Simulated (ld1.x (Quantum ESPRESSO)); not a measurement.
# Building the RRKJ potential for Es (LDA (PZ), scalar-relativistic).

```
Element                 : einsteinium (Es)
Generator               : ld1.x (Quantum ESPRESSO) 7.5
Type                    : norm-conserving RRKJ (Kleinman–Bylander form)
Functional              : LDA (PZ)
Relativity              : scalar-relativistic
Frozen core             : [Xe] 4f14 5d10 6s2
Valence charge          : 19
Reference configuration : 5f11 6p6 6d0.5 7s1.5 7p0
Partial waves           : 6p (bound): rc 2.80 bohr; 6d (bound): rc 4.15 bohr; 5f (bound): rc 1.45 bohr; 7s (bound): rc 3.26 bohr
Local potential         : the s channel
Core correction         : a·sin(br)/r model core inside 1.25 bohr
rho0                    : 0.01
```

Poles of the logarithmic derivatives, all-electron (AE) and pseudo (PS). s: poles at 0.1, 2.9 (AE) and 0.1, 2.4, 5.0 (PS) Ry. p: poles at 0.9, 4.0 (AE) and 1.1, 4.9 (PS) Ry. d: poles at 0.2, 2.2 (AE) and 0.2, 2.6 (PS) Ry. f: poles at -0.3, 1.6, 4.3 (AE) and -0.3, 1.9 (PS) Ry. Test radius 4.48 bohr.

- Cutoffs needed: 100 Ry and 140 Ry (the cutoffs (Ry, on a coarse ladder) from which the occupation-weighted sum of valence levels, in a spherical-Bessel basis at the reference potential, stays within 10 and 1 mRy of its value at 400 Ry)
- Ghost test: no extra level below or beside the all-electron valence levels (p, d, f, s tested) (spherical-Bessel basis up to 400 Ry, 20 bohr box)
- Configuration tests: 2 of 9 tests not solved or not reliable; not counted: 5f11 6p6 6d0.5 7s1.5 7p0 (spin-polarised) (solver errors, printed error -2950 eV); 5f11 6p6 6d0 7s2 7p0 (spin-polarised) (solver errors, printed error -3026 eV)

Time and hardware: the run behind this took 4.5 s of wall time on one thread (processor not recorded).
